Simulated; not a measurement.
Reactions of CH$_{5}$B$_{2}$FO (`BB(F)OC`).

Gas-phase electronic energies from the program, PBE0-D4/def2-TZVP geometries. CBS: MP2 limit from def2 TZ/QZ plus the TZ coupled-cluster correction, frozen cores. This one scheme is used for every species. DFT in def2-TZVPP. One conformer a species, not always the lowest. Close contacts that the SMILES don't draw, and that count in the energies: O···B 1.66 Å in `BC(O)O`; B···O 1.72 Å in `BOC(B)O`.

```json
{"reaction": "`BB(F)OC` + `OC[SiH](F)F` → `BOC[SiH](F)F` + `COBF`", "r2SCAN-D4 (kJ/mol)": "-180", "PBE0-D4 (kJ/mol)": "-175", "PBE-D4 (kJ/mol)": "-175", "CCSD/CBS(def2) (kJ/mol)": "-180", "CCSD(T)/CBS(def2) (kJ/mol)": "-181"}
{"reaction": "`BB(F)OC` + `BC(O)O` → `BOC(B)O` + `COBF`", "r2SCAN-D4 (kJ/mol)": "-149", "PBE0-D4 (kJ/mol)": "-144", "PBE-D4 (kJ/mol)": "-141", "CCSD/CBS(def2) (kJ/mol)": "-152", "CCSD(T)/CBS(def2) (kJ/mol)": "-152"}
{"reaction": "`BB(F)OC` + NH₃ → `COB(N)F` + BH₃", "r2SCAN-D4 (kJ/mol)": "-121", "PBE0-D4 (kJ/mol)": "-118", "PBE-D4 (kJ/mol)": "-109", "CCSD/CBS(def2) (kJ/mol)": "-123", "CCSD(T)/CBS(def2) (kJ/mol)": "-121"}
{"reaction": "`BB(F)OC` + `CBS` → `BSBC` + `COBF`", "r2SCAN-D4 (kJ/mol)": "-102", "PBE0-D4 (kJ/mol)": "-101", "PBE-D4 (kJ/mol)": "-100", "CCSD/CBS(def2) (kJ/mol)": "-101", "CCSD(T)/CBS(def2) (kJ/mol)": "-103"}
{"reaction": "`BB(F)OC` + `NCCN` → `BNCCN` + `COBF`", "r2SCAN-D4 (kJ/mol)": "-195", "PBE0-D4 (kJ/mol)": "-193", "PBE-D4 (kJ/mol)": "-194", "CCSD/CBS(def2) (kJ/mol)": "-191", "CCSD(T)/CBS(def2) (kJ/mol)": "-193"}
{"reaction": "`BB(F)OC` + H₂ → `COBF` + BH₃", "r2SCAN-D4 (kJ/mol)": "-37", "PBE0-D4 (kJ/mol)": "-39", "PBE-D4 (kJ/mol)": "-32", "CCSD/CBS(def2) (kJ/mol)": "-48", "CCSD(T)/CBS(def2) (kJ/mol)": "-44"}
{"reaction": "`BB(F)OC` + `CCCO` → `BOCCC` + `COBF`", "r2SCAN-D4 (kJ/mol)": "-183", "PBE0-D4 (kJ/mol)": "-177", "PBE-D4 (kJ/mol)": "-178", "CCSD/CBS(def2) (kJ/mol)": "-181", "CCSD(T)/CBS(def2) (kJ/mol)": "-183"}
```

Largest T1 diagnostic: 0.014, for `BOC(B)O`.

Wall-clock times of runs on species here (2 to 14 atoms): PBE-D4/def2-TZVPP single point (16 runs), 0.1 to 3.9 s each on 2 to 4 threads; r2SCAN-D4/def2-TZVPP single point (16 runs), 0.2 to 6.5 s each on 2 to 4 threads; PBE0-D4/def2-TZVP relaxation (16 runs), 0.15 to 94 s each on 2 to 4 threads, plus one NVIDIA H100 GPU for one of the runs; PBE0-D4/def2-TZVP vibrational analysis (11 runs), 0.15 s to 2.7 min each on 2 to 4 threads. They ran on various AMD EPYC, Arm Neoverse and Intel Xeon processors (where recorded). Some hosts and some GPUs were shared, so the times are rough. The program was a development build.
